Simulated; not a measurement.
Mean bond length (Å) of eight silicon and germanium compounds: PBE-D3(BJ) beside PBE0-D3(BJ), computed with an electronic-structure code for isolated molecules in the bases named; differences from unrounded values. The eight are the first of their class met in an unordered collection, after screening for sound electronic states; none was chosen by its value. Each level has its own optimised geometry.

```csv
molecule,basis,PBE0-D3(BJ),PBE-D3(BJ),difference
"Si(GeH3)(H)2(OMe) (CH₈GeOSi), SMILES CO[SiH2][GeH3]",def2-SVP,1.489,1.501,0.012
"CH8GeOSi, SMILES O[CH2][GeH2][SiH3]",def2-SVP,1.502,1.514,0.012
"C2H9NOSi, SMILES CC[Si@@H](N)O",def2-SVP,1.292,1.303,0.010
"GeH₇NOSi, SMILES N[SiH2][O][GeH3]",def2-SVP,1.479,1.492,0.014
"F₂H₅NSi₂, SMILES F[SiH2]N[SiH2]F",def2-SVP,1.518,1.530,0.012
"trifluoro(fluorosilyloxy)silane (F4H2OSi2), SMILES F[Si](F)(O[SiH2]F)F",def2-SVP,1.577,1.593,0.016
"Ge(H)2(Me)(OMe) (C2H8GeO), SMILES C[O][GeH2][CH3]",def2-SVP,1.348,1.360,0.012
"C2H8O2Si2, SMILES O[Si@H]1C[SiH2]CO1",def2-SVP,1.449,1.460,0.012
```

PBE-D3(BJ) lies below PBE0-D3(BJ) in 0 and above it in 8 of the eight; the mean signed difference is 0.013 and the largest 0.016 Å.
